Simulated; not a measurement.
One composition, many first guesses: C3H7Si, drawn as [CH]1CC[SiH2]1. Multiplicity 2 throughout.

Atoms are numbered as in this geometry, which each start damages in one way:

```xyz
11

C      0.7832     0.9773    -0.0728
C     -0.6500     0.8689     0.3053
C     -0.8186    -0.6520     0.1187
Si     1.0281    -0.8331    -0.3844
H      1.3339     1.9048    -0.1157
H     -1.3091     1.4664    -0.3357
H     -0.8430     1.2031     1.3327
H     -1.1263    -1.1597     1.0289
H     -1.5441    -0.8983    -0.6535
H      1.8684    -1.6039     0.5374
H      1.2775    -1.2735    -1.7610
```
Charge 0, spin multiplicity 2.

Calculation: PBE0/def2-TZVP, unrestricted.

```tsv
	start	first stationary point	final structure	point group	ΔE (kcal/mol)
A	bond C3-H8 stretched by 0.5 A	minimum	same bonds	Cs	0.0
B	positions of C2 and Si4 exchanged	minimum	same bonds	Cs	0.0
C	bond C2-H6 stretched by 0.5 A	minimum	same bonds	Cs	0.0
D	every atom displaced at random, sigma 0.20 A	minimum	same bonds	Cs	0.0
E	all coordinates scaled by 0.88	minimum	same bonds	Cs	0.0
```

ΔE is the electronic energy of the final structure above the lowest one found. Bonds are judged by distance (1.2 times the sum of covalent radii, 1.32 for bridging hydrogen, 1.5 where pieces are held stiffly; atoms across a flat four-ring of two O, N, S or halogen bridges, and doubly bridged s-block atoms, are not joined). An optimiser finds the nearest stationary point, so a lower structure may exist.
